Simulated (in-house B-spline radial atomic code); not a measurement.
No. Computed with a B-spline radial atomic code. Model: all-electron spherical atom, spin shells full or empty, radial basis limit, no spin-orbit coupling, Breit or QED, empty-state partial waves extrapolated as (l+1/2)^-4, RPA, G0W0 and static COHSEX of the highest shell as one setting changes (uncorrelated shells keep exact exchange).

Empty levels are discrete states of a finite basis, so the steps are uneven.

Without the two-electron picture change, core correlation of heavy ions comes too large.

Given: element No; charge 0; filled core Rn; hamiltonian one-electron scalar X2C; mean-field start r2SCAN; highest l of empty states 9; nuclear rms radius 5.8989 fm; lowest nl shells left uncorrelated 0; highest mean-field shell 7s; box radius 40 bohr.

Shell: 5f 7 7, 7s 1 1 (electrons up and down).

```json
{"highest empty level kept (hartree)": "1", "RPA correlation energy (hartree)": "-0.35122", "G0W0 level (eV)": "-6.3426", "G0W0 minus most complete (meV)": "415.5", "COHSEX level (eV)": "-7.4917", "linearised minus solved G0W0 (meV)": "-5.4"}
{"highest empty level kept (hartree)": "2", "RPA correlation energy (hartree)": "-0.55068", "G0W0 level (eV)": "-6.4929", "G0W0 minus most complete (meV)": "265.3", "COHSEX level (eV)": "-7.8299", "linearised minus solved G0W0 (meV)": "-8.6"}
{"highest empty level kept (hartree)": "3.5", "RPA correlation energy (hartree)": "-0.84889", "G0W0 level (eV)": "-6.5892", "G0W0 minus most complete (meV)": "168.9", "COHSEX level (eV)": "-8.0233", "linearised minus solved G0W0 (meV)": "-11"}
{"highest empty level kept (hartree)": "6", "RPA correlation energy (hartree)": "-1.5832", "G0W0 level (eV)": "-6.6449", "G0W0 minus most complete (meV)": "113.2", "COHSEX level (eV)": "-8.1415", "linearised minus solved G0W0 (meV)": "-12.5"}
{"highest empty level kept (hartree)": "10", "RPA correlation energy (hartree)": "-2.116", "G0W0 level (eV)": "-6.6831", "G0W0 minus most complete (meV)": "75", "COHSEX level (eV)": "-8.2457", "linearised minus solved G0W0 (meV)": "-13.5"}
{"highest empty level kept (hartree)": "18", "RPA correlation energy (hartree)": "?", "G0W0 level (eV)": "?", "G0W0 minus most complete (meV)": "?", "COHSEX level (eV)": "?", "linearised minus solved G0W0 (meV)": "?"}
{"highest empty level kept (hartree)": "30", "RPA correlation energy (hartree)": "-3.652", "G0W0 level (eV)": "-6.73", "G0W0 minus most complete (meV)": "28.1", "COHSEX level (eV)": "-8.3865", "linearised minus solved G0W0 (meV)": "-14.7"}
{"highest empty level kept (hartree)": "60", "RPA correlation energy (hartree)": "-4.5569", "G0W0 level (eV)": "-6.7432", "G0W0 minus most complete (meV)": "14.9", "COHSEX level (eV)": "-8.4232", "linearised minus solved G0W0 (meV)": "-15.1"}
{"highest empty level kept (hartree)": "120", "RPA correlation energy (hartree)": "?", "G0W0 level (eV)": "?", "G0W0 minus most complete (meV)": "?", "COHSEX level (eV)": "?", "linearised minus solved G0W0 (meV)": "?"}
{"highest empty level kept (hartree)": "250", "RPA correlation energy (hartree)": "-6.6738", "G0W0 level (eV)": "-6.7548", "G0W0 minus most complete (meV)": "3.3", "COHSEX level (eV)": "-8.4562", "linearised minus solved G0W0 (meV)": "-15.4"}
{"highest empty level kept (hartree)": "600", "RPA correlation energy (hartree)": "-7.927", "G0W0 level (eV)": "-6.757", "G0W0 minus most complete (meV)": "1.1", "COHSEX level (eV)": "-8.4635", "linearised minus solved G0W0 (meV)": "-15.5"}
{"highest empty level kept (hartree)": "2000", "RPA correlation energy (hartree)": "-8.9227", "G0W0 level (eV)": "-6.7581", "G0W0 minus most complete (meV)": "0", "COHSEX level (eV)": "-8.4677", "linearised minus solved G0W0 (meV)": "-15.5"}
```

Problem. What follows for highest empty level kept = 18?

Solution. RPA correlation energy -2.7755 hartree; G0W0 level -6.7094 eV; G0W0 minus most complete 48.7 meV; COHSEX level -8.3235 eV; linearised minus solved G0W0 -14.1 meV.

Problem. What follows for highest empty level kept = 120?

Solution. RPA correlation energy -5.6435 hartree; G0W0 level -6.7513 eV; G0W0 minus most complete 6.8 meV; COHSEX level -8.4458 eV; linearised minus solved G0W0 -15.3 meV.

Time and hardware: 12 timed runs behind this needed 2.1 to 4.2 s of wall time each (median 3.5 s), on one thread of Intel Xeon Platinum 8488C (Sapphire Rapids). The hosts were shared with other jobs.
